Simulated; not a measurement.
C3H8N, charge -1, singlet, geometry from GFN2-xTB (a state made from the parent by changing its charge) (a gas-phase anion, which may not be bound at this level); the program with SC-NEVPT2/STO-3G, CASSCF(6,6).

Here is a job for the program.
Input:
```yaml
crystal:
  periodic: [false, false, false]
  atoms:
    - {symbol: C, position_ang: [-1.05784195, 0.88350601, 0.43499676]}
    - {symbol: C, position_ang: [-0.05820122, -0.08755071, -0.35589122]}
    - {symbol: C, position_ang: [1.36955242, 0.34488321, 0.02732890]}
    - {symbol: N, position_ang: [-0.20254920, -1.43620977, -0.14162307]}
    - {symbol: H, position_ang: [-0.86542305, 1.93827027, 0.21350186]}
    - {symbol: H, position_ang: [-0.94833135, 0.71875847, 1.50702898]}
    - {symbol: H, position_ang: [-2.08652034, 0.65210295, 0.15586601]}
    - {symbol: H, position_ang: [-0.20375707, 0.29587151, -1.47023479]}
    - {symbol: H, position_ang: [1.53222596, 1.41043689, -0.15715424]}
    - {symbol: H, position_ang: [1.53840873, 0.13456875, 1.08212879]}
    - {symbol: H, position_ang: [2.08973378, -0.22959894, -0.55203133]}
    - {symbol: H, position_ang: [-1.15954784, -1.71197265, -0.42635033]}
basis:
  gaussian:
    orbitals: STO-3G
total_charge: -1
magnetization: {spin_polarized: false}
correlation: {method: sc_nevpt2, electrons: all, active_space: {window: {electrons: 6, orbitals: 6}}}
```

Question: Predict the main parts of the log of this run.

Answer: 
```
Functional definition: HF
393 factors; integrals over basis functions are off by at most 3.1e-5 eV
mean field evaluation 1: about -4632.1217 eV, gradient 3.0e1 eV
mean field evaluation 2: about -4632.4045 eV, gradient 3.0e1 eV
mean field evaluation 4: about -4635.3571 eV, gradient 1.8e0 eV
mean field evaluation 8: about -4635.3714 eV, gradient 3.9e-2 eV
mean field -4635.37143042 eV, -170.3467581004 hartree, gradient 2.8e-6 eV, S^2 0.000000; 0 other end points of the search recorded, 0 dependent functions left out
reference -4635.37143042 eV, -170.3467581004 hartree; 17, 17 occupied and 11, 11 virtual orbitals, 393 factors
state -4636.86643006 eV, -170.4016983238 hartree
state -4636.86643006 eV, -170.4016983238 hartree; corrected -4641.05674931 eV, -170.5556897157 hartree
state -4636.80898280 eV, -170.3995871758 hartree
state -4636.80898280 eV, -170.3995871758 hartree; corrected -4640.99733637 eV, -170.5535063308 hartree
state -4636.86643006 eV, -170.4016983238 hartree; corrected -4641.05674931 eV, -170.5556897157 hartree
2 active orbitals were swapped for others, from the solution at -4636.80897767 eV, -170.3995869874 hartree to that at -4636.86642272 eV, -170.4016980540 hartree; typed "places" are swapped only where nearly empty or full, and so, without "given_window_search", are "orbital_numbers", "shells" and a window whose orbitals a file names under [Active]
Total energy: -4641.05674931 eV, -170.5556897157 hartree
```
